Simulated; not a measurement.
Species: Fm XI. Configuration: [Xe] 4f14 5d9 5f9 6s2 6p2 (not the ground configuration). All-electron calculation, non-relativistic Kohn-Sham, PBE, spin-polarised, spherical densities, point nucleus; open shells are filled with parallel spins first (spin-orbit coupling, left out, can overturn this in heavy ions); relativity is left out, which matters for an element this heavy. Program: a radial shooting solver on a logarithmic mesh with Libxc functionals.

X-ray form factor f0, the Fourier transform of the density (f0(0) = 90):

sin(theta)/lambda (1/angstrom),f0 (electrons)
0.05,89.457
0.1,87.879
0.15,85.407
0.2,82.244
0.25,78.621
0.3,74.762
0.4,67.042
0.5,60.026
0.6,54.014
0.8,44.724
1,38.090
1.25,31.932
1.5,26.898
2,19.072

Cost: the calculation behind this took 0.18 s (wall time) on one thread (processor not recorded).
